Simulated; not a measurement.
Nudged elastic band run: ClF2H3O2Si

input.yaml

```yaml
crystal:
  periodic: [false, false, false]
  atoms:
    - { symbol: Si, position_ang: [0.30106, 0.007016, -0.042685] }
    - { symbol: Cl, position_ang: [0.489536, -0.081099, 1.978924] }
    - { symbol: O, position_ang: [1.755215, -0.085783, -0.744988] }
    - { symbol: H, position_ang: [2.328811, -0.830347, -0.589724] }
    - { symbol: F, position_ang: [-0.315694, 1.374844, -0.532311] }
    - { symbol: F, position_ang: [-0.57871, -1.235253, -0.525359] }
    - { symbol: O, position_ang: [-2.487311, 0.104706, 0.869701] }
    - { symbol: H, position_ang: [-2.68114, -0.716019, 0.419782] }
    - { symbol: H, position_ang: [-2.483167, -0.119865, 1.798459] }
basis:
  gaussian: { orbitals: def2-SVP }
hamiltonian:
  xc: { name: BHLYP }
  dispersion: d4
neb:
  order_check: false
  images: 5
  f_tol: 0.03
  max_iterations: 60
  final_atoms:
    - { symbol: Si, position_ang: [-0.42671793, -0.14478931, -0.72417161] }
    - { symbol: Cl, position_ang: [0.38136085, -0.1379014, 2.98099017] }
    - { symbol: O, position_ang: [1.05595723, -0.42940228, -0.18781076] }
    - { symbol: H, position_ang: [1.26984439, -0.29764628, 0.73750543] }
    - { symbol: F, position_ang: [-0.6054215, 1.31923455, -1.32599325] }
    - { symbol: F, position_ang: [-0.76357533, -1.13348831, -1.92045032] }
    - { symbol: O, position_ang: [-1.50397463, -0.33060821, 0.49689458] }
    - { symbol: H, position_ang: [-2.42547932, -0.12527275, 0.35335516] }
    - { symbol: H, position_ang: [-0.65339376, -0.301926, 2.22147962] }
  initial_path:
    images:
      - { positions_ang: [[0.30106, 0.007016, -0.042685], [0.489536, -0.081099, 1.978924], [1.755215, -0.085783, -0.744988], [2.328811, -0.830347, -0.589724], [-0.315694, 1.374844, -0.532311], [-0.57871, -1.235253, -0.525359], [-2.487311, 0.104706, 0.869701], [-2.68114, -0.716019, 0.419782], [-2.483167, -0.119865, 1.798459]] }
      - { positions_ang: [[0.20187721, 0.00572611, -0.02615354], [0.3174785, -0.06200803, 2.14814247], [1.70160831, -0.05414249, -0.67437791], [2.18996097, -0.86744943, -0.61193292], [-0.4567935, 1.35198661, -0.52737863], [-0.63207327, -1.25296023, -0.53215087], [-2.28585361, 0.0686258, 0.78256202], [-2.59442892, -0.68633011, 0.28771632], [-2.11317569, -0.08524823, 1.78537206]] }
      - { positions_ang: [[0.10269443, 0.00443622, -0.00962209], [0.145421, -0.04291705, 2.31736095], [1.64800162, -0.02250199, -0.60376782], [2.05111094, -0.90455185, -0.63414185], [-0.59789299, 1.32912922, -0.52244627], [-0.68543654, -1.27066746, -0.53894274], [-2.08439621, 0.03254559, 0.69542304], [-2.50771785, -0.65664122, 0.15565065], [-1.74318438, -0.05063146, 1.77228512]] }
      - { positions_ang: [[0.00351164, 0.00314633, 0.00690937], [-0.0266365, -0.02382608, 2.48657942], [1.59439492, 0.00913852, -0.53315772], [1.91226091, -0.94165428, -0.65635077], [-0.73899249, 1.30627184, -0.5175139], [-0.73879981, -1.28837469, -0.54573462], [-1.88293882, -0.00353461, 0.60828406], [-2.42100677, -0.62695233, 0.02358497], [-1.37319307, -0.0160147, 1.75919818]] }
      - { positions_ang: [[-0.13989822, -0.04616555, -0.23678429], [0.10936261, -0.06185119, 2.65138301], [1.41491569, -0.13704175, -0.41804207], [1.69812207, -0.72698495, -0.19173204], [-0.69446883, 1.31059274, -0.78700702], [-0.74705832, -1.2367459, -1.00397319], [-1.75661742, -0.11255915, 0.57115424], [-2.42249762, -0.4597258, 0.13350837], [-1.13325997, -0.11131847, 1.91329199]] }
      - { positions_ang: [[-0.28330807, -0.09547743, -0.48047795], [0.24536173, -0.0998763, 2.81618659], [1.23543646, -0.28322202, -0.30292642], [1.48398323, -0.51231561, 0.27288669], [-0.64994516, 1.31491365, -1.05650014], [-0.75531683, -1.1851171, -1.46221176], [-1.63029603, -0.22158368, 0.53402441], [-2.42398847, -0.29249927, 0.24343176], [-0.89332686, -0.20662223, 2.06738581]] }
      - { positions_ang: [[-0.42671793, -0.14478931, -0.72417161], [0.38136085, -0.1379014, 2.98099017], [1.05595723, -0.42940228, -0.18781076], [1.26984439, -0.29764628, 0.73750543], [-0.6054215, 1.31923455, -1.32599325], [-0.76357533, -1.13348831, -1.92045032], [-1.50397463, -0.33060821, 0.49689458], [-2.42547932, -0.12527275, 0.35335516], [-0.65339376, -0.301926, 2.22147962]] }
```

Command:

```bash
$ dft run input.yaml --threads 2 --pin off --max-ram 3072MiB --backend cpu --events-out ev --progress --plain --runs-dir out
```

Output, in part (warnings, iteration lines):

```
NEB end point (image 0): max|allowed force component| = 1.617e-2 eV/Å (the criterion of neb.relax_end_points is 1.000e-2)
NEB end point (image 6): max|allowed force component| = 2.831e-2 eV/Å (the criterion of neb.relax_end_points is 1.000e-2)
NEB iter   1: max|band force component| = 4.160e1 eV/Å  barrier→ = 6.6483 eV  barrier← = 7.0183 eV  Δτ_max = 0.2000 Å  (182 SCF iters)
NEB iter   2: max|band force component| = 4.097e0 eV/Å  barrier→ = 2.1532 eV  barrier← = 2.5233 eV  Δτ_max = 0.2000 Å  (144 SCF iters)
NEB iter   3: max|band force component| = 4.751e0 eV/Å  barrier→ = 1.5382 eV  barrier← = 1.9082 eV  Δτ_max = 0.1033 Å  (140 SCF iters)
NEB iter   4: max|band force component| = 1.004e0 eV/Å  barrier→ = 1.4255 eV  barrier← = 1.7956 eV  Δτ_max = 0.1903 Å  (137 SCF iters)
NEB iter   5: max|band force component| = 7.931e-1 eV/Å  barrier→ = 1.2641 eV  barrier← = 1.6341 eV  Δτ_max = 0.1923 Å  (139 SCF iters)
NEB iter   6: max|band force component| = 7.214e-1 eV/Å  barrier→ = 1.2559 eV  barrier← = 1.6259 eV  Δτ_max = 0.1967 Å  (135 SCF iters)
NEB iter   7: max|band force component| = 6.000e-1 eV/Å  barrier→ = 1.2007 eV  barrier← = 1.5708 eV  Δτ_max = 0.1999 Å  (134 SCF iters)
NEB iter   8: max|band force component| = 4.680e-1 eV/Å  barrier→ = 1.1139 eV  barrier← = 1.4839 eV  CI = image 3  Δτ_max = 0.1974 Å  (141 SCF iters)
NEB iter   9: max|band force component| = 5.801e-1 eV/Å  barrier→ = 1.1326 eV  barrier← = 1.5026 eV  CI = image 3  Δτ_max = 0.1008 Å  (140 SCF iters)
NEB iter  10: max|band force component| = 4.201e-1 eV/Å  barrier→ = 1.1018 eV  barrier← = 1.4719 eV  CI = image 3  Δτ_max = 0.1010 Å  (132 SCF iters)
NEB iter  11: max|band force component| = 3.929e-1 eV/Å  barrier→ = 1.0877 eV  barrier← = 1.4578 eV  CI = image 3  Δτ_max = 0.1022 Å  (133 SCF iters)
NEB iter  12: max|band force component| = 3.604e-1 eV/Å  barrier→ = 1.0684 eV  barrier← = 1.4385 eV  CI = image 3  Δτ_max = 0.0997 Å  (128 SCF iters)
NEB iter  13: max|band force component| = 3.816e-1 eV/Å  barrier→ = 1.0409 eV  barrier← = 1.4109 eV  CI = image 3  Δτ_max = 0.0999 Å  (131 SCF iters)
NEB iter  14: max|band force component| = 4.367e-1 eV/Å  barrier→ = 1.0076 eV  barrier← = 1.3777 eV  CI = image 3  Δτ_max = 0.1014 Å  (128 SCF iters)
NEB iter  15: max|band force component| = 4.861e-1 eV/Å  barrier→ = 0.9607 eV  barrier← = 1.3308 eV  CI = image 3  Δτ_max = 0.0998 Å  (133 SCF iters)
NEB iter  16: max|band force component| = 5.283e-1 eV/Å  barrier→ = 0.9063 eV  barrier← = 1.2763 eV  CI = image 3  Δτ_max = 0.1000 Å  (129 SCF iters)
NEB iter  17: max|band force component| = 5.401e-1 eV/Å  barrier→ = 0.8460 eV  barrier← = 1.2160 eV  CI = image 3  Δτ_max = 0.1001 Å  (135 SCF iters)
NEB iter  18: max|band force component| = 5.096e-1 eV/Å  barrier→ = 0.7893 eV  barrier← = 1.1593 eV  CI = image 3  Δτ_max = 0.1001 Å  (135 SCF iters)
NEB iter  19: max|band force component| = 4.057e-1 eV/Å  barrier→ = 0.7419 eV  barrier← = 1.1119 eV  CI = image 3  Δτ_max = 0.1994 Å  (134 SCF iters)
NEB iter  20: max|band force component| = 2.839e-1 eV/Å  barrier→ = 0.6868 eV  barrier← = 1.0568 eV  CI = image 3  Δτ_max = 0.2000 Å  (141 SCF iters)
NEB iter  21: max|band force component| = 7.463e-1 eV/Å  barrier→ = 0.6945 eV  barrier← = 1.0645 eV  CI = image 3  Δτ_max = 0.1018 Å  (132 SCF iters)
NEB iter  22: max|band force component| = 2.293e-1 eV/Å  barrier→ = 0.6874 eV  barrier← = 1.0574 eV  CI = image 3  Δτ_max = 0.1246 Å  (134 SCF iters)
NEB iter  23: max|band force component| = 1.577e-1 eV/Å  barrier→ = 0.6829 eV  barrier← = 1.0529 eV  CI = image 3  Δτ_max = 0.0809 Å  (133 SCF iters)
NEB iter  24: max|band force component| = 1.155e-1 eV/Å  barrier→ = 0.6819 eV  barrier← = 1.0519 eV  CI = image 3  Δτ_max = 0.0399 Å  (128 SCF iters)
NEB iter  25: max|band force component| = 7.094e-2 eV/Å  barrier→ = 0.6807 eV  barrier← = 1.0507 eV  CI = image 3  Δτ_max = 0.0502 Å  (133 SCF iters)
NEB iter  26: max|band force component| = 6.760e-2 eV/Å  barrier→ = 0.6802 eV  barrier← = 1.0502 eV  CI = image 3  Δτ_max = 0.1978 Å  (136 SCF iters)
NEB iter  27: max|band force component| = 5.350e-1 eV/Å  barrier→ = 0.6800 eV  barrier← = 1.0501 eV  CI = image 3  Δτ_max = 0.1018 Å  (125 SCF iters)
NEB iter  28: max|band force component| = 1.558e-1 eV/Å  barrier→ = 0.6799 eV  barrier← = 1.0500 eV  CI = image 3  Δτ_max = 0.1266 Å  (128 SCF iters)
NEB iter  29: max|band force component| = 5.171e-2 eV/Å  barrier→ = 0.6798 eV  barrier← = 1.0499 eV  CI = image 3  Δτ_max = 0.1440 Å  (135 SCF iters)
NEB iter  30: max|band force component| = 6.994e-2 eV/Å  barrier→ = 0.6798 eV  barrier← = 1.0498 eV  CI = image 3  Δτ_max = 0.0734 Å  (133 SCF iters)
NEB iter  31: max|band force component| = 4.913e-2 eV/Å  barrier→ = 0.6798 eV  barrier← = 1.0498 eV  CI = image 3  Δτ_max = 0.0725 Å  (127 SCF iters)
NEB iter  32: max|band force component| = 7.592e-2 eV/Å  barrier→ = 0.6798 eV  barrier← = 1.0498 eV  CI = image 3  Δτ_max = 0.0370 Å  (136 SCF iters)
NEB iter  33: max|band force component| = 5.855e-2 eV/Å  barrier→ = 0.6798 eV  barrier← = 1.0498 eV  CI = image 3  Δτ_max = 0.0373 Å  (128 SCF iters)
NEB iter  34: max|band force component| = 2.178e-1 eV/Å  barrier→ = 0.6797 eV  barrier← = 1.0498 eV  CI = image 3  Δτ_max = 0.0185 Å  (129 SCF iters)
NEB iter  35: max|band force component| = 6.731e-2 eV/Å  barrier→ = 0.6797 eV  barrier← = 1.0498 eV  CI = image 3  Δτ_max = 0.0370 Å  (129 SCF iters)
NEB iter  36: max|band force component| = 7.757e-2 eV/Å  barrier→ = 0.6797 eV  barrier← = 1.0498 eV  CI = image 3  Δτ_max = 0.0185 Å  (134 SCF iters)
NEB iter  37: max|band force component| = 6.415e-2 eV/Å  barrier→ = 0.6797 eV  barrier← = 1.0498 eV  CI = image 3  Δτ_max = 0.0185 Å  (128 SCF iters)
NEB iter  38: max|band force component| = 5.851e-2 eV/Å  barrier→ = 0.6797 eV  barrier← = 1.0498 eV  CI = image 3  Δτ_max = 0.0186 Å  (126 SCF iters)
NEB iter  39: max|band force component| = 1.101e-1 eV/Å  barrier→ = 0.6797 eV  barrier← = 1.0498 eV  CI = image 3  Δτ_max = 0.0093 Å  (127 SCF iters)
NEB iter  40: max|band force component| = 5.267e-2 eV/Å  barrier→ = 0.6797 eV  barrier← = 1.0498 eV  CI = image 3  Δτ_max = 0.0185 Å  (124 SCF iters)
NEB iter  41: max|band force component| = 5.267e-2 eV/Å  barrier→ = 0.6797 eV  barrier← = 1.0498 eV  CI = image 3  Δτ_max = 0.0370 Å  (118 SCF iters)
NEB iter  42: max|band force component| = 5.665e-2 eV/Å  barrier→ = 0.6797 eV  barrier← = 1.0498 eV  CI = image 3  Δτ_max = 0.0739 Å  (113 SCF iters)
NEB iter  43: max|band force component| = 7.021e-2 eV/Å  barrier→ = 0.6797 eV  barrier← = 1.0498 eV  CI = image 3  Δτ_max = 0.0370 Å  (118 SCF iters)
NEB iter  44: max|band force component| = 6.856e-2 eV/Å  barrier→ = 0.6797 eV  barrier← = 1.0498 eV  CI = image 3  Δτ_max = 0.0371 Å  (113 SCF iters)
NEB iter  45: max|band force component| = 9.980e-2 eV/Å  barrier→ = 0.6797 eV  barrier← = 1.0498 eV  CI = image 3  Δτ_max = 0.0185 Å  (123 SCF iters)
NEB iter  46: max|band force component| = 7.408e-2 eV/Å  barrier→ = 0.6797 eV  barrier← = 1.0498 eV  CI = image 3  Δτ_max = 0.0371 Å  (127 SCF iters)
NEB iter  47: max|band force component| = 7.397e-2 eV/Å  barrier→ = 0.6797 eV  barrier← = 1.0498 eV  CI = image 3  Δτ_max = 0.0371 Å  (127 SCF iters)
NEB iter  48: max|band force component| = 6.339e-2 eV/Å  barrier→ = 0.6797 eV  barrier← = 1.0498 eV  CI = image 3  Δτ_max = 0.0371 Å  (124 SCF iters)
NEB iter  49: max|band force component| = 1.176e-1 eV/Å  barrier→ = 0.6797 eV  barrier← = 1.0498 eV  CI = image 3  Δτ_max = 0.0186 Å  (120 SCF iters)
NEB iter  50: max|band force component| = 6.289e-2 eV/Å  barrier→ = 0.6797 eV  barrier← = 1.0498 eV  CI = image 3  Δτ_max = 0.0370 Å  (120 SCF iters)
NEB iter  51: max|band force component| = 6.934e-2 eV/Å  barrier→ = 0.6797 eV  barrier← = 1.0498 eV  CI = image 3  Δτ_max = 0.0370 Å  (115 SCF iters)
NEB iter  52: max|band force component| = 7.568e-2 eV/Å  barrier→ = 0.6797 eV  barrier← = 1.0498 eV  CI = image 3  Δτ_max = 0.0185 Å  (114 SCF iters)
NEB iter  53: max|band force component| = 7.621e-2 eV/Å  barrier→ = 0.6797 eV  barrier← = 1.0498 eV  CI = image 3  Δτ_max = 0.0370 Å  (115 SCF iters)
NEB iter  54: max|band force component| = 8.141e-2 eV/Å  barrier→ = 0.6797 eV  barrier← = 1.0498 eV  CI = image 3  Δτ_max = 0.0185 Å  (120 SCF iters)
NEB iter  55: max|band force component| = 7.175e-2 eV/Å  barrier→ = 0.6797 eV  barrier← = 1.0498 eV  CI = image 3  Δτ_max = 0.0369 Å  (124 SCF iters)
NEB iter  56: max|band force component| = 8.509e-2 eV/Å  barrier→ = 0.6797 eV  barrier← = 1.0498 eV  CI = image 3  Δτ_max = 0.0370 Å  (122 SCF iters)
NEB iter  57: max|band force component| = 1.323e-1 eV/Å  barrier→ = 0.6797 eV  barrier← = 1.0498 eV  CI = image 3  Δτ_max = 0.0185 Å  (123 SCF iters)
NEB iter  58: max|band force component| = 8.874e-2 eV/Å  barrier→ = 0.6797 eV  barrier← = 1.0498 eV  CI = image 3  Δτ_max = 0.0370 Å  (121 SCF iters)
NEB iter  59: max|band force component| = 1.050e-1 eV/Å  barrier→ = 0.6797 eV  barrier← = 1.0498 eV  CI = image 3  Δτ_max = 0.0185 Å  (118 SCF iters)
NEB iter  60: max|band force component| = 2.613e-1 eV/Å  barrier→ = 0.6797 eV  barrier← = 1.0498 eV  CI = image 3  Δτ_max = 0.0093 Å  (120 SCF iters)
Error: NEB band did not converge after 60 iterations: max|band force component| = 2.61e-1 eV/Å (threshold 3.0e-2); raise `neb.max_iterations` in a new run, which can start from the last band evaluated (`neb.initial_path`, with `crystal.atoms` and `neb.final_atoms` set to its first and last images), …
```

It did not converge within its limit. The band didn't meet its force threshold, so its energies are provisional: the largest band force was still 0.26 eV/Å, and over the last iterations the top stayed at 0.68 eV. Neighbouring images lie up to 2.5 Å apart, so the band is torn or far too coarse. The orbitals stay closed-shell, which can raise the energy where a bond breaks towards radicals; this wasn't checked here.

Final band (atoms are numbered from 1 in the order of the input):

```
image  path coordinate (Å)  energy (eV)  Si1–Cl2 (Å)  O7–H9 (Å)  Si1–O7 (Å)
    0                 0.00         0.00         2.03       0.96        2.94
    1                 2.53         0.04         2.01       0.95        3.45
    2                 5.03         0.08         2.05       0.96        2.49
    3                 7.53         0.68         2.64       1.05        1.76
    4                 8.66        -0.32         3.46       1.87        1.64
    5                 9.79        -0.37         3.78       1.92        1.64
    6                10.92        -0.37         3.79       1.92        1.64
```

The run took 11 min on 2 threads of Arm Neoverse V2, on a shared host, peak memory 0.25 GiB.
